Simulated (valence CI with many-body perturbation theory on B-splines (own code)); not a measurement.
Level structure of Fl81+

Level of theory: configuration interaction combined with many-body perturbation theory (CI+MBPT): five valence electrons over a frozen Dirac-Fock core [Ar] 3d10, radial functions for each j: 9 s, 9 p, 8 d, 6 f, 3 g, 1 h, with the one-electron correlation potential Σ1 (screened to all orders), the two-electron term Σ2, the three-electron term Σ3, Breit, model QED; selected single and double excitations, second order for the rest (own B-spline code, finite nucleus).

No measured spectrum was set against this ion. As an estimate, large intervals hold to a few tenths of a per cent, small ones and those within an open d or f shell to about a per cent. Among the levels kept, up to 620 cm⁻¹ of a level comes from second order outside the variational space, and about a tenth of that is noise between levels of different J, which matters for small intervals. The start configuration was taken from a lighter ion of the sequence.

Levels 1 to 45 of 63, with energies above the lowest level, (4s^2 4p1/2^2 4p3/2) J=3/2. "Leading %" is the weight of the configuration and term that name the level; weights of strongly mixed levels are sums over their largest components and can fall short. In the jj column 3d3/2^4 stands for four electrons in 3d with j = 3/2. Lifetimes count E1, E2, E3, M1 and M2 decay at the calculated energies, and are blank where another channel may lead or the interval is too uncertain; long ones can be off by a factor of two.

```
No.  Configuration  Term    J  E (eV)  Leading %  Lifetime                      Leading jj
  1         4s²4p³   ²P°  3/2     0.0         50                4s^2 4p1/2^2 4p3/2 (100 %)
  2       4s²4p²4d    ²D  3/2   307.1         44   12.2 ps      4s^2 4p1/2^2 4d3/2 (100 %)
  3       4s²4p²4d    ²D  5/2   507.0         37    415 fs      4s^2 4p1/2^2 4d5/2 (100 %)
  4       4s²4p²4f   ²F°  5/2   832.3         42    542 fs      4s^2 4p1/2^2 4f5/2 (100 %)
  5       4s²4p²4f   ²F°  7/2   897.0         38   1.24 ps      4s^2 4p1/2^2 4f7/2 (100 %)
  6         4s²4p³   ⁴S°  3/2  1046.1         55    102 ps      4s^2 4p1/2 4p3/2^2 (100 %)
  7         4s²4p³   ²D°  5/2  1054.9        100   45.8 ps      4s^2 4p1/2 4p3/2^2 (100 %)
  8         4s²4p³   ²P°  1/2  1067.7        100    141 ps      4s^2 4p1/2 4p3/2^2 (100 %)
  9          4s4p⁴    ⁴P  5/2  1264.4         66    147 fs       4s 4p1/2^2 4p3/2^2 (98 %)
 10          4s4p⁴    ²S  1/2  1292.4         63   58.1 fs       4s 4p1/2^2 4p3/2^2 (95 %)
 11          4s4p⁴    ²P  3/2  1293.8         48   31.2 fs       4s 4p1/2^2 4p3/2^2 (90 %)
 12       4s²4p²4d    ⁴F  5/2  1350.3         46   15.9 ps   4s^2 4p1/2 4p3/2 4d3/2 (99 %)
 13       4s²4p²4d    ⁴F  3/2  1352.4         40    356 fs   4s^2 4p1/2 4p3/2 4d3/2 (98 %)
 14       4s²4p²4d    ⁴D  1/2  1352.5         80   16.0 ps   4s^2 4p1/2 4p3/2 4d3/2 (99 %)
 15       4s²4p²4d    ²G  7/2  1360.2         57   47.1 ps   4s^2 4p1/2 4p3/2 4d3/2 (99 %)
 16       4s²4p²4d    ²D  5/2  1387.8         38   17.9 fs   4s^2 4p1/2 4p3/2 4d3/2 (98 %)
 17       4s²4p²4d    ²D  3/2  1392.2         36   12.0 fs   4s^2 4p1/2 4p3/2 4d3/2 (92 %)
 18       4s²4p²4d    ²P  1/2  1393.6         40   15.3 fs   4s^2 4p1/2 4p3/2 4d3/2 (96 %)
 19       4s²4p²4d    ⁴D  7/2  1535.6         49   97.9 ps  4s^2 4p1/2 4p3/2 4d5/2 (100 %)
 20       4s²4p²4d    ²G  9/2  1545.9         66    325 ps  4s^2 4p1/2 4p3/2 4d5/2 (100 %)
 21       4s²4p²4d    ²P  3/2  1549.2         48    555 fs   4s^2 4p1/2 4p3/2 4d5/2 (99 %)
 22       4s²4p²4d    ²F  5/2  1552.7         39    584 fs  4s^2 4p1/2 4p3/2 4d5/2 (100 %)
 23        4s4p³4d   ⁴D°  5/2  1568.0         29   3.33 ps   4s 4p1/2^2 4p3/2 4d3/2 (99 %)
 24       4s²4p²4d    ⁴P  5/2  1568.2         43    205 fs   4s^2 4p1/2 4p3/2 4d5/2 (99 %)
 25        4s4p³4d   ⁴D°  3/2  1568.8         30    675 fs   4s 4p1/2^2 4p3/2 4d3/2 (99 %)
 26        4s4p³4d   ⁴P°  1/2  1569.8         48   5.45 ps   4s 4p1/2^2 4p3/2 4d3/2 (99 %)
 27       4s²4p²4d    ²F  7/2  1572.1         69    238 fs   4s^2 4p1/2 4p3/2 4d5/2 (99 %)
 28       4s²4p²4d    ²D  3/2  1576.9         60    355 fs   4s^2 4p1/2 4p3/2 4d5/2 (99 %)
 29        4s4p³4d   ²F°  7/2  1578.4         27   3.64 ps   4s 4p1/2^2 4p3/2 4d3/2 (98 %)
 30       4s²4p²4d    ²P  1/2  1578.6         55    299 fs   4s^2 4p1/2 4p3/2 4d5/2 (99 %)
 31        4s4p³4d   ²D°  3/2  1594.9         35   56.8 fs   4s 4p1/2^2 4p3/2 4d3/2 (94 %)
 32        4s4p³4d   ²F°  5/2  1602.0         36   29.4 fs   4s 4p1/2^2 4p3/2 4d3/2 (96 %)
 33        4s4p³4d   ⁴D°  1/2  1603.9         44   35.9 fs   4s 4p1/2^2 4p3/2 4d3/2 (96 %)
 34       4s²4p4d²   ⁴G°  5/2  1664.4         48   45.1 fs       4s^2 4p1/2 4d3/2^2 (96 %)
 35       4s²4p4d²   ²P°  1/2  1699.0         48   18.4 fs       4s^2 4p1/2 4d3/2^2 (95 %)
 36       4s²4p4d²   ²D°  3/2  1707.1         40   9.76 fs       4s^2 4p1/2 4d3/2^2 (94 %)
 37        4s4p³4d   ⁴F°  9/2  1750.3         51   11.3 ps   4s 4p1/2^2 4p3/2 4d5/2 (99 %)
 38        4s4p³4d   ²D°  5/2  1768.3         30    155 fs   4s 4p1/2^2 4p3/2 4d5/2 (98 %)
 39        4s4p³4d   ⁴D°  7/2  1776.6         31    233 fs   4s 4p1/2^2 4p3/2 4d5/2 (97 %)
 40        4s4p³4d   ²D°  3/2  1779.7         37    181 fs   4s 4p1/2^2 4p3/2 4d5/2 (97 %)
 41        4s4p³4d   ⁴D°  7/2  1787.7         34   43.2 fs   4s 4p1/2^2 4p3/2 4d5/2 (94 %)
 42        4s4p³4d   ²P°  1/2  1798.8         50    336 fs   4s 4p1/2^2 4p3/2 4d5/2 (98 %)
 43        4s4p³4d   ²P°  3/2  1802.3         32   44.3 fs   4s 4p1/2^2 4p3/2 4d5/2 (94 %)
 44        4s4p³4d   ²D°  5/2  1806.8         36   45.7 fs   4s 4p1/2^2 4p3/2 4d5/2 (93 %)
 45       4s²4p4d²   ⁴G°  7/2  1852.5         41    775 fs   4s^2 4p1/2 4d3/2 4d5/2 (82 %)
```

The ionisation energy to 4s²4p² ³P0 of the next ion comes out as 6914.6 eV. All 63 levels together are meant to be complete up to 1930.0 eV.

The run behind this needed 4 min of wall time on one thread of Arm Neoverse V1. The host was shared with other jobs, which can slow a run.
